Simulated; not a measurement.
Two structures of CH$_{6}$AlBrO, closed shell, reached by relaxing down either side of one saddle point (PBE0-D4/def2-TZVP). Energies are electronic, without zero-point energy. Basis: def2-TZVPP and def2-QZVPP; cores frozen in the correlated methods. Filled d shells of the heavier atoms are correlated. The def2 sets are not built for correlating such inner shells, so the correlated values are less sure here. Extrapolation: Hartree–Fock as exp(−7.88 √X), correlation as X^−2.97. First:

Al1  (-0.416, -0.503, 0.138)
H2  (0.250, -1.900, 0.527)
C3  (-0.027, 0.443, -1.517)
O4  (-1.789, 0.018, 1.011)
H5  (2.350, -0.360, 1.864)
Br6  (1.599, 0.846, 1.776)
H7  (-0.614, 0.029, -2.345)
H8  (1.026, 0.365, -1.799)
H9  (-0.282, 1.504, -1.443)
H10  (-2.098, -0.441, 1.789)
(Å)

Second:

```tsv
atom	x (Å)	y (Å)	z (Å)
Al1	-0.1999	0.4176	0.4756
H2	0.6513	-1.9070	0.6025
C3	0.0678	0.5158	-1.4337
O4	-1.6064	-0.2727	1.1153
H5	1.3031	-1.5574	0.7380
Br6	1.2282	1.4417	1.9163
H7	-0.5373	-0.2292	-1.9557
H8	1.1169	0.3613	-1.6972
H9	-0.2181	1.5018	-1.8114
H10	-1.8055	-0.2719	2.0503
```

Question: Which bonds change from the first to the second?

Answer: CH₅AlO ([CH3][AlH][OH]) + HBr → CH₄AlBrO ([CH3][Al]([OH])[Br]) + H₂; bonds formed: H2–H5; dative contacts that become bonds: Al1–Br6; bonds broken: Al1–H2, H5–Br6.

Question: Give the saddle point's structure and its height above each. (To be estimated.)

Answer: By the calculation: 3.60 kcal/mol above the first and 37.54 kcal/mol above the second (CCSD(T) at an estimated basis limit (MP2 extrapolated from triple and quadruple zeta, plus CCSD(T) − MP2 in triple zeta)).
Al1  (-0.311, -0.355, 0.208)
H2  (0.589, -1.613, 0.724)
C3  (0.000, 0.452, -1.523)
O4  (-1.750, -0.062, 1.057)
H5  (1.474, -0.606, 1.452)
Br6  (1.795, 0.801, 1.817)
H7  (-0.530, -0.096, -2.308)
H8  (1.062, 0.457, -1.781)
H9  (-0.362, 1.483, -1.542)
H10  (-1.967, -0.462, 1.896)
(Å)

No T1 diagnostic of these runs exceeds 0.010.

Labels in which every atom is bracketed show which atoms are joined, not bond orders.

For scale, one of the runs: CCSD(T)/def2-TZVPP, 236 basis functions, launched by `dft run in.yaml --threads 8 --pin off --events-out ev --progress --plain --max-ram 19148MiB`. The run took 70 s on 8 CPU threads of an Intel Xeon Platinum 8375C (shared host), with 4.3 GiB of host memory at its peak.
